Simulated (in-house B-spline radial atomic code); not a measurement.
Values are calculated unless marked as measured or tabulated.
# Extrapolating the RPA correlation energy in partial waves: Cn II (Cn+)

All-electron RPA on Hartree-Fock orbitals from an all-electron radial atomic-structure program (B-spline basis), scalar-relativistic (spin-free one-electron X2C), finite nucleus, configuration [Rn] 5f14 6d10 7s1, highest spin. The configuration is carried over from the isoelectronic series. Without the two-electron picture change, the correlation of inner shells comes somewhat too large for so heavy an element. RPA overbinds a lone outer s electron by self-correlation, and G0W0 tends to as well. With empty states up to angular momentum L the sums are:

| L | E_c(L) (hartree) |
| --- | --- |
| 5 | -8.527121 |
| 6 | -9.219229 |
| 7 | -9.600904 |
| 8 | -9.823556 |
| 9 | -9.956765 |

For large l each further wave adds A/(l + 1/2)⁴, because the basis must build the cusp where two electrons meet.

Question: Estimate the limit from L = 8 and L = 9.

Answer: Wave 9 adds -0.133209, against a sum of (l + 1/2)⁻⁴ of 1.22774e-04, so A = -1085. The sum over l > 9 is ζ(4, 10.5) = 3.3168e-04, close to 1/(3 × 10³) = 3.3333e-04. The tail is -0.359872 and the limit -10.31664 hartree.

Question: How good is the estimate?

Answer: A run to L = 11 sums to -10.09290 and extrapolates to -10.27156 hartree, 19.82 millihartree from the run before, so it has not settled and is itself too deep. The estimate differs from that by -45.08 millihartree, while the bare sum at L = 9 misses 314.8 millihartree (3.1 %).

Cost: 7 timed runs behind this needed 14 to 27 s of wall time each (median 21 s), on one thread (processor not recorded).
